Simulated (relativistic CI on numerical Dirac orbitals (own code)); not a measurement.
**No XXXV: computed level list**

Method of calculation: Dirac-Coulomb-Breit CI, KLI orbitals optimised for each configuration, model QED, unscaled Slater integrals (own radial code, finite nucleus).

Configurations in the expansion (outside the closed core [Kr] 4d10): 4f¹⁴5s²5p⁶, 4f¹⁴5s²5p⁵5d, 4f¹⁴5s²5p⁵5f, 4f¹⁴5s5p⁶5d, 4f¹⁴5s²5p⁵5g, 4f¹⁴5s5p⁶5f, 4f¹⁴5s²5p⁵6s, 4f¹⁴5s5p⁶5g, 4f¹⁴5s²5p⁵6p, 4f¹³5s²5p⁶5d, 4f¹⁴5s²5p⁵6d, 4f¹⁴5s5p⁶6s, 4f¹⁴5s5p⁶6p, 4f¹⁴5s²5p⁵6f, 4f¹⁴5p⁶5d5f, 4f¹⁴5s²5p⁵7s, 4f¹⁴5p⁶5d², 4f¹⁴5p⁵5d³, 4f¹⁴5p⁵5d²5f, 4f¹⁴5p⁵5d²5g, 4f¹⁴5p⁵5d²6s, 4f¹⁴5p⁶5f², 4f¹⁴5p⁵5d5f², 4f¹⁴5p⁵5f³, 4f¹⁴5p⁵5f²5g, 4f¹⁴5p⁵5f²6s, 4f¹⁴5p⁶5g², 4f¹⁴5p⁵5d5g², 4f¹⁴5p⁵5f5g², 4f¹⁴5p⁵5g³, 4f¹⁴5p⁵5g²6s. Double excitations out of closed p, d and f shells are left out; levels of such configurations are missing from the list, as are those of other unlisted configurations, and high levels can miss mixing partners. These lack a partner that the ground configuration has and come out too high: 4f¹⁴5s²5p⁵6p, 4f¹³5s²5p⁶5d, 4f¹⁴5s²5p⁵6d, 4f¹⁴5s²5p⁵6f, 4f¹⁴5s²5p⁵7s.

```
No.  Configuration  Term  J  E (10³ cm⁻¹)    %       jj configuration (%)
  1     4f¹⁴5s²5p⁶    ¹S  0           0.0  100               closed (100)
  2   4f¹⁴5s²5p⁵5d   ³P°  0        1035.3  100        5p3/2^3 5d3/2 (100)
  3   4f¹⁴5s²5p⁵5d   ³P°  1        1067.5   70         5p3/2^3 5d3/2 (95)
  4   4f¹⁴5s²5p⁵5d   ³F°  3        1082.2   56        5p3/2^3 5d3/2 (100)
  5   4f¹⁴5s²5p⁵5d   ³D°  2        1090.4   54        5p3/2^3 5d3/2 (100)
  6   4f¹⁴5s²5p⁵5d   ³F°  4        1247.0  100        5p3/2^3 5d5/2 (100)
  7   4f¹⁴5s²5p⁵5d   ¹D°  2        1262.9   47        5p3/2^3 5d5/2 (100)
  8   4f¹⁴5s²5p⁵5d   ³D°  3        1295.4   69        5p3/2^3 5d5/2 (100)
  9   4f¹⁴5s²5p⁵5d   ¹P°  1        1407.4   53         5p3/2^3 5d5/2 (94)
 10   4f¹⁴5s²5p⁵5d   ³F°  2        2159.3   73  5p1/2 5p3/2^4 5d3/2 (100)
 11   4f¹⁴5s²5p⁵5d   ¹P°  1        2272.4   46   5p1/2 5p3/2^4 5d3/2 (98)
 12   4f¹⁴5s²5p⁵5d   ³P°  2        2352.9   45  5p1/2 5p3/2^4 5d5/2 (100)
 13   4f¹⁴5s²5p⁵5d   ³F°  3        2366.3   42  5p1/2 5p3/2^4 5d5/2 (100)
 14   4f¹⁴5s²5p⁵5f    ³D  1        2604.4   93         5p3/2^3 5f5/2 (93)
 15   4f¹⁴5s²5p⁵5f    ³D  2        2639.1   69         5p3/2^3 5f5/2 (78)
 16   4f¹⁴5s²5p⁵5f    ³G  4        2658.6   56        5p3/2^3 5f5/2 (100)
 17   4f¹⁴5s²5p⁵5f    ³F  3        2673.6   57         5p3/2^3 5f5/2 (94)
 18   4f¹⁴5s²5p⁵5f    ³G  5        2689.8  100        5p3/2^3 5f7/2 (100)
 19   4f¹⁴5s²5p⁵5f    ¹F  3        2702.9   53         5p3/2^3 5f7/2 (93)
 20   4f¹⁴5s²5p⁵5f    ³F  4        2730.6   69        5p3/2^3 5f7/2 (100)
 21   4f¹⁴5s²5p⁵5f    ¹D  2        2753.4   62         5p3/2^3 5f7/2 (79)
 22    4f¹⁴5s5p⁶5d    ³D  1        2980.5   93              5s 5d3/2 (93)
 23    4f¹⁴5s5p⁶5d    ³D  2        2990.0   67              5s 5d3/2 (94)
 24   4f¹⁴5s²5p⁵6s   ³P°  2        3036.6  100           5p3/2^3 6s (100)
 25   4f¹⁴5s²5p⁵6s   ¹P°  1        3050.8   66           5p3/2^3 6s (100)
 26    4f¹⁴5s5p⁶5d    ³D  3        3147.1   97              5s 5d5/2 (97)
 27    4f¹⁴5s5p⁶5d    ¹D  2        3191.0   71              5s 5d5/2 (97)
 28   4f¹⁴5s²5p⁵6p    ³P  1        3388.4   49        5p3/2^3 6p1/2 (100)
 29   4f¹⁴5s²5p⁵6p    ³D  2        3395.4   50        5p3/2^3 6p1/2 (100)
 30   4f¹⁴5s²5p⁵5f    ³G  3        3747.6   72  5p1/2 5p3/2^4 5f5/2 (100)
```

Energies count from the lowest computed level; ° marks odd parity. Filled j subshells are mostly left out of the jj labels.

The mean weight of the leading LS term, summed over parents, in these 30 levels is 69 %, and that of the leading jj configuration (from the same eigenvectors) 97 %, so jj coupling describes them better and the LS labels are nominal.

At this charge energies of transitions that change n are usually good to better than 1 %, and those within a shell (Δn = 0) to a few per cent.

LS names give the leading component of a level, which can be under half, so a name can repeat, a term be missing and a line seem to break the LS rules.

Cost: the run behind this needed 5.2 s on one thread of Intel Xeon 6975P-C (Granite Rapids). The host was shared, so the time is rough.
